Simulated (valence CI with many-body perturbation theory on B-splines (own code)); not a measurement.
## E1 line list for Sg XCIII

Calculated by valence CI with perturbative core correlation (CI+MBPT): four valence electrons over a frozen Dirac-Fock core [Ne], radial functions for each j: 11 s, 11 p, 9 d, 7 f, 5 g, 2 h, 1 i, with the one-electron correlation potential Σ1, the two-electron term Σ2, the three-electron term Σ3, Breit, model QED; selected CI, second order for the rest (own B-spline code, finite nucleus).

The last digits are not significant, and no measured levels were compared; by estimate large intervals hold to a few tenths of a per cent, small ones and those within an open d or f shell to about a per cent.

Lines 151 to 200 of 274 in falling wavelength, among levels below 5696.0 eV, chosen from the strongest by gf and those to the six lowest levels. Wavelengths and rates use the calculated energies. Electric multipoles are in the length gauge, E1 and E2 with the static RPA response of the core. Weak lines are less certain than strong ones. Lines between different terms over intervals too small for the method are left out, as are lines whose strength nearly cancels. The highest levels of a list are the least certain.

Levels are named by their leading jj configuration (3d3/2^4 stands for four electrons in 3d with j = 3/2), which in mixed levels can hold well under half, so a name can repeat and another be missing. Letters in brackets count levels of one name in rising energy.

| λ vac (nm) | Upper | Lower | A (s⁻¹) | S (a.u.) |
| --- | --- | --- | --- | --- |
| 0.4883 | (3p1/2^2 3p3/2^2) J=0 | (3s 3p1/2^2 3p3/2) J=1 | 2.38e+13 | 1.37e-03 |
| 0.4878 | (3s 3p1/2 3p3/2 3d5/2) J=3 [d] | (3s^2 3p1/2 3d5/2) J=3 | 2.33e+13 | 9.35e-03 |
| 0.4878 | (3s 3p1/2 3p3/2^2) J=1 [a] | (3s^2 3p1/2 3p3/2) J=1 | 1.99e+13 | 3.42e-03 |
| 0.4877 | (3s 3p1/2 3p3/2 3d3/2) J=3 [b] | (3s^2 3p1/2 3d3/2) J=2 | 2.92e+13 | 1.17e-02 |
| 0.4875 | (3s 3p1/2 3p3/2 3d5/2) J=2 [c] | (3s^2 3p1/2 3d5/2) J=2 | 6.65e+12 | 1.90e-03 |
| 0.4870 | (3s 3p1/2 3p3/2 3d5/2) J=3 [d] | (3s^2 3p1/2 3d5/2) J=2 | 3.67e+13 | 1.47e-02 |
| 0.4870 | (3s 3p1/2 3p3/2 3d3/2) J=2 [b] | (3s 3p1/2^2 3p3/2) J=2 | 2.01e+12 | 5.72e-04 |
| 0.4868 | (3p1/2^2 3p3/2 3d3/2) J=1 | (3s 3p1/2^2 3d3/2) J=1 | 8.26e+12 | 1.41e-03 |
| 0.4868 | (3s 3p1/2 3p3/2 3d5/2) J=1 [c] | (3s^2 3p1/2 3d5/2) J=2 | 4.46e+12 | 7.62e-04 |
| 0.4860 | (3s 3p1/2 3p3/2 3d3/2) J=1 [b] | (3s^2 3p1/2 3d3/2) J=2 | 2.70e+13 | 4.60e-03 |
| 0.4857 | (3p1/2^2 3p3/2 3d3/2) J=3 | (3s 3p1/2^2 3d3/2) J=2 | 8.79e+13 | 3.48e-02 |
| 0.4855 | (3s 3p1/2 3p3/2 3d3/2) J=3 [c] | (3s^2 3p1/2 3d3/2) J=2 | 6.53e+13 | 2.58e-02 |
| 0.4853 | (3s 3p1/2 3p3/2 3d3/2) J=1 [b] | (3s 3p1/2^2 3p3/2) J=1 | 4.29e+12 | 7.25e-04 |
| 0.4852 | (3s 3p1/2 3p3/2^2) J=1 [b] | (3s^2 3p1/2 3p3/2) J=2 | 8.94e+13 | 1.51e-02 |
| 0.4851 | (3s 3p1/2 3p3/2 3d3/2) J=1 [c] | (3s^2 3p1/2 3d3/2) J=2 | 7.36e+13 | 1.24e-02 |
| 0.4843 | (3s 3p1/2 3p3/2 3d3/2) J=1 [c] | (3s 3p1/2^2 3p3/2) J=1 | 1.01e+11 | 1.70e-05 |
| 0.4843 | (3s 3p1/2 3p3/2 3d5/2) J=2 [d] | (3s^2 3p1/2 3d5/2) J=3 | 7.11e+13 | 1.99e-02 |
| 0.4841 | (3s 3p1/2 3p3/2 3d3/2) J=2 [c] | (3s 3p1/2^2 3p3/2) J=2 | 7.94e+12 | 2.22e-03 |
| 0.4835 | (3s 3p1/2 3p3/2 3d3/2) J=2 [d] | (3s^2 3p1/2 3d3/2) J=2 | 2.49e+13 | 6.93e-03 |
| 0.4834 | (3s 3p1/2 3p3/2 3d5/2) J=2 [d] | (3s^2 3p1/2 3d5/2) J=2 | 1.93e+13 | 5.37e-03 |
| 0.4828 | (3s 3p1/2 3p3/2^2) J=1 [b] | (3s^2 3p1/2 3p3/2) J=1 | 2.04e+13 | 3.40e-03 |
| 0.4827 | (3s 3p1/2 3p3/2 3d3/2) J=2 [d] | (3s 3p1/2^2 3p3/2) J=1 | 4.87e+12 | 1.35e-03 |
| 0.4824 | (3s 3p1/2 3p3/2 3d3/2) J=2 [f] | (3s^2 3p1/2 3d3/2) J=1 | 1.94e+14 | 5.38e-02 |
| 0.4808 | (3s 3p1/2 3p3/2 3d3/2) J=3 [b] | (3s 3p1/2^2 3p3/2) J=2 | 5.46e+13 | 2.10e-02 |
| 0.4803 | (3s^2 3p3/2 3d3/2) J=3 | (3s^2 3p1/2 3p3/2) J=2 | 7.30e+13 | 2.79e-02 |
| 0.4792 | (3s 3p1/2 3p3/2 3d3/2) J=1 [b] | (3s 3p1/2^2 3p3/2) J=2 | 5.80e+13 | 9.44e-03 |
| 0.4786 | (3s 3p1/2 3p3/2 3d3/2) J=3 [c] | (3s 3p1/2^2 3p3/2) J=2 | 2.17e+13 | 8.23e-03 |
| 0.4783 | (3s 3p1/2 3p3/2 3d3/2) J=1 [c] | (3s 3p1/2^2 3p3/2) J=2 | 1.87e+13 | 3.03e-03 |
| 0.4781 | (3s 3p1/2 3d3/2^2) J=1 [a] | (3s 3p1/2^2 3d3/2) J=2 | 5.41e+13 | 8.75e-03 |
| 0.4777 | (3s^2 3d3/2 3d5/2) J=3 | (3s^2 3p1/2 3d5/2) J=3 | 1.00e+14 | 3.77e-02 |
| 0.4776 | (3s 3p1/2 3p3/2 3d3/2) J=2 [e] | (3s^2 3p1/2 3d3/2) J=2 | 5.11e+13 | 1.37e-02 |
| 0.4769 | (3s^2 3d3/2 3d5/2) J=3 | (3s^2 3p1/2 3d5/2) J=2 | 4.75e+13 | 1.78e-02 |
| 0.4768 | (3s 3p1/2 3p3/2 3d3/2) J=2 [e] | (3s 3p1/2^2 3p3/2) J=1 | 4.22e+13 | 1.13e-02 |
| 0.4767 | (3s 3p1/2 3p3/2 3d3/2) J=2 [d] | (3s 3p1/2^2 3p3/2) J=2 | 9.18e+13 | 2.45e-02 |
| 0.4764 | (3s^2 3p3/2 3d3/2) J=1 | (3s^2 3p1/2 3p3/2) J=2 | 9.09e+12 | 1.45e-03 |
| 0.4761 | (3s 3p1/2 3p3/2 3d3/2) J=1 [d] | (3s^2 3p1/2 3d3/2) J=2 | 1.14e+12 | 1.83e-04 |
| 0.4759 | (3s^2 3d3/2 3d5/2) J=4 | (3s^2 3p1/2 3d5/2) J=3 | 1.24e+14 | 5.92e-02 |
| 0.4758 | (3s 3p1/2 3d3/2^2) J=1 [a] | (3s 3p1/2^2 3d3/2) J=1 | 4.72e+13 | 7.52e-03 |
| 0.4757 | (3s^2 3p3/2 3d3/2) J=2 | (3s^2 3p1/2 3p3/2) J=2 | 1.45e+14 | 3.85e-02 |
| 0.4756 | (3s 3p1/2 3d3/2^2) J=1 [b] | (3s 3p1/2^2 3d3/2) J=2 | 1.99e+13 | 3.17e-03 |
| 0.4753 | (3s 3p1/2 3p3/2 3d3/2) J=1 [d] | (3s 3p1/2^2 3p3/2) J=1 | 1.66e+14 | 2.64e-02 |
| 0.4753 | (3s^2 3d3/2 3d5/2) J=2 | (3s^2 3p1/2 3d5/2) J=3 | 3.54e+13 | 9.37e-03 |
| 0.4751 | (3s 3p1/2 3d3/2^2) J=0 | (3s 3p1/2^2 3d3/2) J=1 | 1.31e+14 | 6.94e-03 |
| 0.4750 | (3s^2 3d3/2^2) J=0 [b] | (3s^2 3p1/2 3d3/2) J=1 | 2.84e+14 | 1.50e-02 |
| 0.4745 | (3s 3p1/2 3d3/2^2) J=2 [b] | (3s 3p1/2^2 3d3/2) J=2 | 1.45e+14 | 3.82e-02 |
| 0.4745 | (3s^2 3d3/2 3d5/2) J=2 | (3s^2 3p1/2 3d5/2) J=2 | 1.13e+14 | 2.98e-02 |
| 0.4743 | (3s^2 3d3/2^2) J=0 [a] | (3s 3p1/2^2 3p3/2) J=1 | 1.16e+14 | 6.13e-03 |
| 0.4742 | (3s^2 3p3/2 3d3/2) J=0 | (3s^2 3p1/2 3p3/2) J=1 | 1.21e+14 | 6.35e-03 |
| 0.4741 | (3s^2 3p3/2 3d3/2) J=1 | (3s^2 3p1/2 3p3/2) J=1 | 1.50e+14 | 2.37e-02 |
| 0.4734 | (3s^2 3p3/2 3d3/2) J=2 | (3s^2 3p1/2 3p3/2) J=1 | 4.64e+13 | 1.21e-02 |

Time and hardware: the calculation behind this took 3.4 min on one thread of Arm Neoverse V1. The host was shared with other jobs.
